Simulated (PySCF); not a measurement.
**NQR parameters of Mo(C6H5F)(CO)3 ([O+]#[C-]->[Mo]12345(<-[C-]#[O+])(<-[C-]#[O+])<-[cH]6[cH]->1[cH]->2[c]->3(F)[cH]->4[cH]->56, C₉H₅FMoO₃)**

Geometry (Å), atoms numbered from 1 in this order:
```xyz
19

Mo   -0.0152    0.0353   -0.6872
C     1.2751   -0.4894    1.1808
F     2.5282   -0.9128    1.2204
C     1.0266    0.9019    1.2290
C    -0.3217    1.3410    1.1880
C    -1.3935    0.4111    1.1692
C    -1.1031   -0.9716    1.0817
C     0.2378   -1.4433    1.1219
H     1.8634    1.5979    1.2810
H    -0.5328    2.4115    1.2001
H    -2.4254    0.7608    1.1544
H    -1.9181   -1.6938    1.0109
H     0.4807   -2.5052    1.0954
C     1.5541   -0.3461   -1.8250
O     2.4921   -0.5701   -2.4518
C    -0.3636    1.6046   -1.8300
O    -0.5705    2.5412   -2.4668
C    -1.1100   -1.0213   -1.9444
O    -1.7667   -1.6581   -2.6431
```

Level of theory for the field gradients with picture change: PBE0/pcSseg-1 (x2c-TZVPall-2c with s functions decontracted on Mo), 2c X2C, spin–orbit coupling included (SNSO), isolated molecule, finite nuclei, structure from PBE0-D3(BJ)/def2-SVP (PySCF 2.14.0).

Quadrupole moments (barn): 95Mo -0.022, 17O -0.02558. Density functionals give field gradients at transition metals only roughly, most of all for d10 centres.

(1) Give Vzz, the asymmetry η and eQq/h.

(2) What do the heavy atoms' gradients become without picture change?

## Answers

(1) 
| nucleus | atoms | Vzz (au) | η | eQq/h (MHz) |
| --- | --- | --- | --- | --- |
| 95Mo | Mo1 | 0.247 | 0.12 | -1.28 |
| 17O | O15/O17/O19 | -0.124 | 0.30 | 0.75 |

(2) 
| atoms | with picture change | without |
| --- | --- | --- |
| Mo1 | 0.247 | 0.233 |

Vzz in au. Without picture change the untransformed operator acts on decoupled orbitals, whose amplitude near the nucleus is too large, though p and d parts of opposite sign can make the total fall.

Timing: the PySCF run behind this (19 atoms in its input) took 6.5 min of wall time on one thread of AMD EPYC 9R45, with a peak memory of 2.7 GiB. The host was shared, so the time is rough.
